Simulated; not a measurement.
Reaction (formal exchange of groups at the Sb–O bond): `CC[O][Sb]([SiH3])[N](C)C` + ethane → `C[CH2][Sb]([SiH3])[N](C)C` + ethanol

Isolated molecules relaxed with PBE0-D4/def2-TZVP; ΔE leaves out vibrations. CBS: MP2 limit from def2 TZ/QZ plus the TZ coupled-cluster correction, frozen cores. This one scheme is used for every species. Functionals use def2-TZVPP. Elements past krypton have def2 core potentials. For Sb outer-core shells are correlated without core-valence functions, which leaves a few kJ/mol of doubt a bond. Each species was taken in one conformer, which may not be the lowest.

| species | ωB97M-V energy (Eh) |
| --- | --- |
| `CC[O][Sb]([SiH3])[N](C)C` | -820.48584 |
| `CC` | -79.79461 |
| `C[CH2][Sb]([SiH3])[N](C)C` | -745.23230 |
| `CCO` | -155.02780 |

(1) Work out ΔE.

Largest T1 diagnostic among the species: 0.014.

Results:

(1) ΔE = (-745.23230) + (-155.02780) − (-820.48584) − (-79.79461) = 0.02035 Eh = +53.4 kJ/mol. CCSD(T)/CBS gives +47.8 kJ/mol.

Leaving LDA and LC-ωPBE aside and taking each functional with its dispersion term where it has one, the values, not all of them listed here, spread over 20.8 kJ/mol, from PBE-QIDH to B97M-V. LDA lies −6.2 kJ/mol from PBE without D4. The D4 term adds −3.9 kJ/mol with B3LYP and −1.5 kJ/mol with PBE0; it sums over pairs of atoms, weighted by their polarisabilities, and B3LYP, whose exchange is more repulsive, gets the larger term.

B3LYP here is the variant with VWN-RPA as its local correlation; programs differ in this.

Wall times of runs on species here (8 to 22 atoms): PBE0-D4/def2-TZVPP single point (4 runs), 0.65 to 3.3 s each on 2 to 4 threads, plus one NVIDIA H100 GPU for 2 of the runs; PBE0-D4/def2-TZVP vibrational analysis (2 runs), 20 to 63 s each on 2 threads. The processor was AMD EPYC 7R13 (where recorded). Some hosts and some GPUs were shared with other jobs. The program was a development build.
